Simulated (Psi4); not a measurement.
CHCl2, charge +1, singlet, geometry from GFN2-xTB (a state made from the parent by changing its charge). Base run: Psi4 with CCSD(T)/def2-SVP.

Input for Psi4:
```
memory 2 GB

molecule {
1 1
  Cl   -1.43456791   -0.16093157    0.09373424
  C    -0.00371630    0.60436866   -0.03275166
  Cl    1.43649532   -0.15251592   -0.07674804
  H    -0.01046814    1.70239539   -0.09225541
}

set basis def2-svp

energy('ccsd(t)')
print_variables()
```

Each row names what was changed in the base input (with any setting that the change needs).

```
change                ΔE vs base (kcal/mol)  MP2 correlation (Eh)  CC correlation without the perturbative part (Eh)  basis functions  core-seconds (rough)
--------------------  ---------------------  --------------------  -------------------------------------------------  ---------------  --------------------
base                                  0.000              -0.41802                                           -0.44548               55                    20
method = fno-ccsd(t)                  0.000              -0.41802                                           -0.44548               55                    10
method = cisd                           [?]              -0.41802                                                  -               55                     7
method = ccsd                          9.99              -0.41802                                           -0.44548               55                    20
method = cepa(1)                       5.58              -0.41802                                                  -               55                     7
method = scs-mp2                        [?]              -0.41802                                                  -               55                     3
freeze_core = on                        [?]                   [?]                                                [?]               55                     8
puream = off                         -20.77              -0.43511                                           -0.46239               58                    20
cc_type = df                         -0.529              -0.41802                                           -0.44640               55                    10
method = mp2                          27.28              -0.41802                                                  -               55                     3
```

**Question.** Complete the blanks.

**Answer.** 
- method = cisd, ΔE vs base (kcal/mol): 41.38
- method = scs-mp2, ΔE vs base (kcal/mol): 35.18
- freeze_core = on, ΔE vs base (kcal/mol): 11.74
- freeze_core = on, MP2 correlation (Eh): -0.39759
- freeze_core = on, CC correlation without the perturbative part (Eh): -0.42732
